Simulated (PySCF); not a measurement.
HOMO–LUMO gap of the Kohn–Sham levels of molecules with a metal or metalloid centre, at PBE and at PBE0.

Values in eV, from PySCF. Where two bases are given, the first is that of PBE. PBE0 is a level with its own limits.

| system | basis | PBE | PBE0 | PBE − PBE0 |
|---|---|---|---|---|
| Si(CF3)2(F)2 singlet | def2-TZVP | 6.99 | 9.62 | -2.64 |
| CB(C)O[Si](C)(C)O singlet | def2-SVP | 5.81 | 8.30 | -2.49 |
| Si(OMe)(SiH3) singlet | def2-TZVP | 1.88 | 3.68 | -1.80 |
| Si(Br)(NH2)3 singlet | def2-TZVP | 5.87 | 8.12 | -2.25 |
| F[SiH2]C[SiH2]F singlet | def2-TZVP | 6.53 | 8.82 | -2.29 |
| Mg(Br)2 singlet | def2-TZVP | 4.55 | 6.52 | -1.97 |
| F[Si](F)(F)/C=C/[SiH2]Cl singlet | def2-TZVP | 4.69 | 6.97 | -2.28 |
| Zn(tBu)(OH) singlet | def2-TZVP | 3.50 | 5.24 | -1.74 |
| Zn(Cl)(Et) singlet | def2-TZVP | 5.48 | 7.40 | -1.93 |
| Sn(F)(Br)2(Et) singlet | def2-TZVP | 4.15 | 6.25 | -2.11 |
| Zn(iPr)(GeH3) singlet | def2-TZVP | 3.85 | 5.55 | -1.70 |
| Ta(Cl)5 singlet | def2-TZVP | 3.43 | 5.43 | -1.99 |
| Al(Me)2(OH) singlet | def2-TZVP | 5.39 | 7.50 | -2.10 |
| B(H)3(CO) singlet | def2-TZVP | 5.78 | 8.13 | -2.35 |
| Ge(Cl)2(SeH)2 singlet | def2-TZVP | 3.41 | 5.43 | -2.02 |
| Si(Br)(Me)3 singlet | def2-TZVP | 6.62 | 8.74 | -2.12 |
| Si(Me)2(Vi)(NH2) singlet | def2-SVP | 4.57 | 7.05 | -2.48 |
| In(CF3)(H)2 singlet | def2-TZVP | 3.74 | 5.82 | -2.08 |
| Bi(H)(Cl)2 singlet | def2-TZVP | 3.92 | 5.86 | -1.94 |
| C[SiH2]CC[SiH](F)F singlet | def2-SVP | 6.90 | 9.10 | -2.19 |
| Te(F)4 singlet | def2-TZVP | 5.69 | 8.15 | -2.46 |
| In(Me)3 singlet | def2-TZVP | 4.27 | 6.14 | -1.87 |
| Ge(Br)2(Me)(Et) singlet | def2-TZVP | 5.19 | 7.35 | -2.16 |
| Zn(Et)(iPr) singlet | def2-SVP | 3.71 | 5.52 | -1.81 |

The mean difference from PBE0 is -2.12 eV (median -2.11) and the mean absolute one 2.12 eV (median 2.11); PBE lies above in 0 and below in 24 of 24 cases. It is closest for Zn(iPr)(GeH3) singlet (-1.70), Zn(tBu)(OH) singlet (-1.74), Si(OMe)(SiH3) singlet (-1.80) and furthest off for Si(CF3)2(F)2 singlet (-2.64), CB(C)O[Si](C)(C)O singlet (-2.49), Si(Me)2(Vi)(NH2) singlet (-2.48).
